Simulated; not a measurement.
Reactions of butyl acetate (`CCCCOC(C)=O`).

Isolated molecules relaxed with PBE0-D4/def2-TZVP; ΔE leaves out vibrations. CCSD(T)/CBS adds triple-zeta CCSD(T) − MP2 to the extrapolated MP2 energy (def2 sets, frozen cores). This one scheme is used for every species, atoms too. For atomizations the MP2-based limit and the directly extrapolated one differ by several kJ/mol either way, and by 10 to 25 for some Ge, Se and Sn compounds, so smaller differences from it don't rank the levels. Functionals use def2-TZVPP. No spin–orbit coupling; open shells (•) take unrestricted orbitals. Spin–orbit coupling would lower the free atoms: a little for C, O. One conformer a species, not always the lowest.

```
                                             reaction  CCSD(T)/CBS(def2) (kJ/mol)
                  `CCCCOC(C)=O` → 6 C• + 12 H• + 2 O•                        8251
              `CCCCOC(C)=O` + H₂ → `COC(C)=O` + `CCC`                           ?
`CCCCOC(C)=O` + `CC(N)=O` → `CCCCNC(C)=O` + `CC(=O)O`                         -19
            `CCCCOC(C)=O` + NH₃ → `CC(N)=O` + `CCCCO`                          19
            `CCCCOC(C)=O` + H₂S → `CCCS` + `COC(C)=O`                          21
        `CCCCOC(C)=O` + `C=C` → `C=CC(=O)OCCCC` + CH₄                           ?
```

(1) Fill in the missing values. (Best estimate.)

Largest T1 diagnostic: 0.015, for `CC(=O)O`.

Results:

(1) The calculation gave: `CCCCOC(C)=O` + H₂ → `COC(C)=O` + `CCC`: -46.8 kJ/mol; `CCCCOC(C)=O` + `C=C` → `C=CC(=O)OCCCC` + CH₄: -16.7 kJ/mol.

Wall times of runs on species here (2 to 21 atoms): PBE0-D4/def2-TZVPP single point (14 runs), 0.05 to 6.5 s each on 2 to 5 threads, plus one NVIDIA H100 GPU for 3 of the runs; PBE0-D4/def2-TZVP vibrational analysis (11 runs), 0.15 s to 3.7 min each on 2 to 4 threads. They ran on AMD EPYC 7R13 or Arm Neoverse V1 (where recorded). Some hosts and some GPUs were shared with other jobs. The program was a development build.
